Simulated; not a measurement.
Reactions of Cl$_{3}$H$_{3}$OSi$_{2}$ (`[SiH3]O[Si](Cl)(Cl)Cl`).

Isolated molecules relaxed with PBE0-D4/def2-TZVP; ΔE leaves out vibrations. CCSD(T)/CBS is the MP2 limit (def2-TZVPP, def2-QZVPP) plus CCSD(T) − MP2 in def2-TZVPP, frozen cores. This one scheme is used for every species. For As, Ga outer-core shells are correlated without core-valence functions, which leaves a few kJ/mol of doubt a bond. Scalar relativity is left out up to krypton. Each species was taken in one conformer, which may not be the lowest.

Task: Order these by ΔE at CCSD(T)/CBS, lowest first. (Estimate.)
A. `[SiH3]O[Si](Cl)(Cl)Cl` + `C=CS` → `C=CS[Si](Cl)(Cl)Cl` + `O[SiH3]`
B. `[SiH3]O[Si](Cl)(Cl)Cl` + `[NH2][AlH][CH2][SiH3]` → `[SiH3]O[SiH](Cl)Cl` + `[NH2][Al]([Cl])[CH2][SiH3]`
C. `[SiH3]O[Si](Cl)(Cl)Cl` + `[F][Ga]([Cl])[Cl]` → `F[Si](Cl)(Cl)Cl` + `[SiH3][O][Ga]([Cl])[Cl]`
D. `[SiH3]O[Si](Cl)(Cl)Cl` + `CC[Si]O` → `CC[Si]O[SiH3]` + `O[Si](Cl)(Cl)Cl`
E. `[SiH3]O[Si](Cl)(Cl)Cl` + `N[SiH](O)S` → `N[SiH](O)S[SiH3]` + `O[Si](Cl)(Cl)Cl`
F. `[SiH3]O[Si](Cl)(Cl)Cl` + `C1[SiH2][AsH]1` → `[SiH3][As]1C[SiH2]1` + `O[Si](Cl)(Cl)Cl`

Result: B (-79.3 kJ/mol), C (-9.0 kJ/mol), D (+12.5 kJ/mol), E (+41.8 kJ/mol), F (+64.2 kJ/mol), A (+72.5 kJ/mol).

Largest T1 diagnostic: 0.013, for `CC[Si]O`.

Wall-clock times of runs on species here: CCSD(T)/def2-QZVPP single point (2 runs), 4.2 s to 5.6 min each. They ran on 2 to 4 threads of AMD EPYC 7R13 or Intel Xeon Platinum 8488C, plus one NVIDIA H100 GPU for one of the runs. Shared hosts and GPUs; development build.
